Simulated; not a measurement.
Polarisabilities and homonuclear dispersion coefficients (atomic units). All-electron calculation, scalar-relativistic Kohn-Sham, LB94 model potential, spin-unpolarised, spherical densities, finite nucleus; Fermi nuclear charge, rms radius of each element as measured or else 0.836 A^(1/3) + 0.57 fm. Program: a radial shooting solver on a logarithmic mesh with Libxc functionals. Response by self-consistent Sternheimer equations with the Hartree and adiabatic LDA kernel, the relativistic mass of each level held fixed and spin-orbit coupling left out. For heavy and open-shell atoms this level of theory can miss by tens of per cent. "Uncoupled" leaves out the induced potential. Quadrupole and octupole values are given only where no p, d or f shell is open.

[
 {"species": "As+", "configuration": "[Ar] 3d10 4s2 4p2", "alpha1 (bohr^3)": "15.18", "alpha1, uncoupled": "23.42", "alpha2 (bohr^5)": "-", "alpha3 (bohr^7)": "-", "C6": "88.25", "C8": "-", "recommended alpha1": "-"},
 {"species": "Al3+", "configuration": "[Ne]", "alpha1 (bohr^3)": "0.2786", "alpha1, uncoupled": "0.3139", "alpha2 (bohr^5)": "0.2357", "alpha3 (bohr^7)": "0.3388", "C6": "0.2601", "C8": "1.135", "recommended alpha1": "-"},
 {"species": "O3+", "configuration": "[He] 2s2 2p1", "alpha1 (bohr^3)": "1.313", "alpha1, uncoupled": "2.286", "alpha2 (bohr^5)": "-", "alpha3 (bohr^7)": "-", "C6": "1.196", "C8": "-", "recommended alpha1": "-"},
 {"species": "No", "configuration": "[Rn] 5f14 7s2", "alpha1 (bohr^3)": "72.83", "alpha1, uncoupled": "125.0", "alpha2 (bohr^5)": "1213", "alpha3 (bohr^7)": "19240", "C6": "859.6", "C8": "65850", "recommended alpha1": "110 +/- 6"},
 {"species": "Hs", "configuration": "[Rn] 5f14 6d6 7s2", "alpha1 (bohr^3)": "38.76", "alpha1, uncoupled": "81.54", "alpha2 (bohr^5)": "-", "alpha3 (bohr^7)": "-", "C6": "469.0", "C8": "-", "recommended alpha1": "36 +/- 4"},
 {"species": "Mg2+", "configuration": "[Ne]", "alpha1 (bohr^3)": "0.4977", "alpha1, uncoupled": "0.5650", "alpha2 (bohr^5)": "0.5719", "alpha3 (bohr^7)": "1.158", "C6": "0.6003", "C8": "3.538", "recommended alpha1": "-"}
]

Recommended values: Schwerdtfeger and Nagle, table of static dipole polarisabilities (2023 update), measured or computed.

Beside tabulated values, note that spin-unpolarised runs miss the spin-polarisation part of the exchange energy of open shells.

Run times: 6 timed runs behind this took 0.2 to 2.2 s of wall time each (median 0.41 s), on one thread (processor not recorded).
